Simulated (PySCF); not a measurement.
Method: B3LYP-D3(BJ)/def2-TZVP // PBE-D3(BJ)/def2-SVP (PySCF). All species are isolated molecules in the gas phase. One relaxed conformer stands for a flexible species; it need not be the lowest. B3LYP has the VWN-RPA correlation part, as in Gaussian. 

Reference species: [Zr(N(CH3)2)3(Br)] (neutral, multiplicity 1).

```yaml
coordination_number: 7
charge on the central atom (Mulliken): 1.26 e
mean_distance_from_the_central_atom_to_its_bonded_neighbours: 2.495 Å
```

Changed species: [Zr(Br)4] (4 of 4 N(CH3)2 replaced by Br; the reference has 1 of 4 N(CH3)2 replaced by Br).

### Question
Give the shifts of the coordination number, charge on the central atom (Mulliken) and mean distance from the central atom to its bonded neighbours.

### Answer
the coordination number drops by 3, to 4; the charge on the central atom (Mulliken) stays essentially unchanged; the mean distance from the central atom to its bonded neighbours falls by 0.013 Å, to 2.482 Å.
